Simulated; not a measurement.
Correlation energies from several functionals, in hartree. Species: In2+ [Kr] 4d10 5s1; Yb2+ [Xe] 4f14; Bh [Rn] 5f14 6d5 7s2. Calculated with a radial shooting solver on a logarithmic mesh with Libxc functionals: non-relativistic Kohn-Sham, PBE, spin-polarised, spherical densities, point nucleus. Every spin shell is full or empty, so the densities are truly spherical. Functionals are evaluated on that one density, not self-consistently.

functional,In2+,Yb2+,Bh
PW92,-4.5663,-7.0468,-11.543
VWN5,-4.5866,-7.0766,-11.588
PZ,-4.5638,-7.0501,-11.554
Wigner,-2.5110,-3.6932,-5.7123
PBEsol,-2.8732,-4.5943,-7.7625
AM05,-4.2552,-6.6221,-10.947
revTPSS,-2.5699,-4.1300,-7.0227
SCAN,-2.5305,-4.1500,-7.0509

Timing: 3 timed runs behind this took 0.18 to 0.3 s of wall time each, on one thread (processor not recorded).
